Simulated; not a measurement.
An input meant for Ag2F (charge 0, doublet; atoms displaced at random, 0.03 Å in each coordinate; with a point charge).

```yaml
crystal:
  periodic: [false, false, false]
  atoms:
    - {symbol: Ag, position_ang: [-0.106807, 1.498707, -0.002995]}
    - {symbol: Ag, position_ang: [-1.016648, -1.080466, 0.016100]}
    - {symbol: F, position_ang: [1.139895, -0.425749, -0.029804]}
basis:
  gaussian: {orbitals: def2-mTZVP, point_charges: [{charge: -1.00, position_ang: [5.704, -0.330, 0.683]}]}
total_charge: -2
magnetization: {spin_polarized: true, initial_magnetization: 1}
hamiltonian: {xc: {name: B97M-V}}
scf: {lower_state_search: off}
output: {forces: true}
```

```sh
$ dft run in.yaml --threads 4 --pin off --events-out ev --progress --plain --max-ram 3916MiB
```

Output, abridged:

```
Functional definition: B97M-V
849 factors; their error is unknown
mean field evaluation 1: about -10574.9402 eV, gradient 1.7e2 eV
mean field evaluation 2: about -10539.8208 eV, gradient 2.3e2 eV
mean field evaluation 4: about -10706.9850 eV, gradient 2.2e1 eV
mean field evaluation 8: about -10710.3580 eV, gradient 1.4e0 eV
mean field evaluation 16: about -10710.4024 eV, gradient 2.7e-3 eV
mean field -10710.40243227 eV, -393.6000296143 hartree, gradient 5.9e-6 eV, S^2 0.751487; 0 other end points of the search recorded, 0 dependent functions left out
reference -10710.40247916 eV, -393.6000313376 hartree; 25, 24 occupied and 60, 61 virtual orbitals, 849 factors
Total energy: -10710.40247916 eV, -393.6000313376 hartree
Atom 0 at    -0.106807     1.498707    -0.002995 Å, force    -0.120022     0.694446    -0.028480 eV/Å
Atom 1 at    -1.016648    -1.080466     0.016100 Å, force    -0.606628    -0.608045    -0.005395 eV/Å
Atom 2 at     1.139895    -0.425749    -0.029804 Å, force     0.049433    -0.039410    -0.054756 eV/Å
Dipole moment:     0.687534     0.033769     0.053583 e Å
Checks for a lower state left out: stability, starts, cluster_reference, orbital_swaps, neighbouring_geometries, increment
```

**Question.** What is wrong with this run?

**Answer.** The charge is far from what the species holds (-2 typed, 0 meant). The calculation finished and met its thresholds. The result belongs to that input, not to the species as meant. The highest occupied level of an anion often lies above zero with these methods, and sets without diffuse functions describe the outer electron poorly.

Cost: the run behind this (3 atoms in its input) took 4.1 s (wall time) on 4 threads of Arm Neoverse V1. The host was shared with other jobs. The program was a development build.
